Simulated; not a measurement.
# Energy profile

The step: CH₆BNS ([CH3][NH][BH][SH]) → CH₄BN ([BH][N][CH3]) + H₂S; bonds formed: S2–H5; bonds broken: B1–S2, N3–H5 (atoms numbered as in the saddle structure below).

```
10
angstrom
B 0.1465 -0.9818 -0.0619
S 1.5330 -1.1547 -1.5485
N -0.1435 0.3154 -0.1292
C -1.1011 1.0106 0.6835
H 1.1359 0.1885 -1.3587
H -0.1292 -1.9894 0.5144
H 2.6510 -1.0609 -0.8043
H -0.6109 1.8153 1.2428
H -1.8602 1.4877 0.0538
H -1.6215 0.3694 1.4080
```

Electronic energies by CCSD(T) at an estimated basis limit (MP2 extrapolated from triple and quadruple zeta, plus CCSD(T) − MP2 in triple zeta), on PBE0-D4/def2-TZVP structures; CH6BNS, singlet; no counterpoise correction. Computed with an electronic-structure code (basis: def2-TZVPP and def2-QZVPP); correlated methods freeze the cores. Extrapolation: Hartree–Fock as exp(−7.88 √X), correlation as X^−2.97.

Q: Give the profile in kcal/mol, counted from the start structure. (Judge from chemistry; the value comes from the calculation.)

A: The calculation gives:
```csv
point,kcal/mol
start structure,0.00
saddle,65.54
end structure,43.47
"separated: CH4BN (linked as [BH][N][CH3]; B1, N3, C4, H6, H8, H9, H10; singlet) + H2S (S2, H5, H7; singlet)",45.86
```

The T1 diagnostic stays at or below 0.015.

For scale, one of the runs: CCSD(T)/def2-TZVPP, 219 basis functions, launched by `dft run in.yaml --threads 4 --pin off --events-out ev --progress --plain --max-ram 9574MiB`. Hardware: 4 CPU threads of an Arm Neoverse V1, shared host. Wall time 62 s; peak host memory 3.3 GiB.
